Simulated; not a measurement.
Reactions of C2H6OZn (`C[O][Zn][CH3]`).

Computed with an electronic-structure code on PBE0-D4/def2-TZVP structures; ΔE is electronic, products minus reactants. CBS: MP2 limit from def2 TZ/QZ plus the TZ coupled-cluster correction, frozen cores. This one scheme is used for every species. Scalar relativity is left out up to krypton. Each species was taken in one conformer, which may not be the lowest.

**Question.** Order these by ΔE at CCSD(T)/CBS, lowest first. (Best estimate.)
A. `C[O][Zn][CH3]` + `[OH][Al]([OH])[SiH3]` → `C[O][Al]([OH])[SiH3]` + `C[O][ZnH]`
B. `C[O][Zn][CH3]` + `[AlH2][SiH2]P` → `[CH3][Zn][PH2]` + `CO[SiH2][AlH2]`
C. `C[O][Zn][CH3]` + H–F → `C[O][Zn][F]` + CH₄
D. `C[O][Zn][CH3]` + `[SiH3]N[SiH3]` → `[CH3][Zn][N]([SiH3])[SiH3]` + CH₃OH
E. `C[O][Zn][CH3]` + NH₃ → `C[O][Zn][NH2]` + CH₄
F. `C[O][Zn][CH3]` + H₂O → `C[O][Zn][OH]` + CH₄

**Answer.** C (-18.4 kcal/mol), B (-16.1 kcal/mol), F (-10.9 kcal/mol), E (-6.0 kcal/mol), D (-3.2 kcal/mol), A (+22.0 kcal/mol).

Largest T1 diagnostic: 0.017, for `C[O][Zn][F]`.

Wall times of runs on species here: PBE0-D4/def2-TZVP vibrational analysis (16 runs), 0.8 s to 3.5 min each. They ran on 2 to 4 threads of various AMD EPYC, Arm Neoverse and Intel Xeon processors (where recorded), plus one NVIDIA H100 GPU for 2 of the runs. Some shared hosts and GPUs; development build.
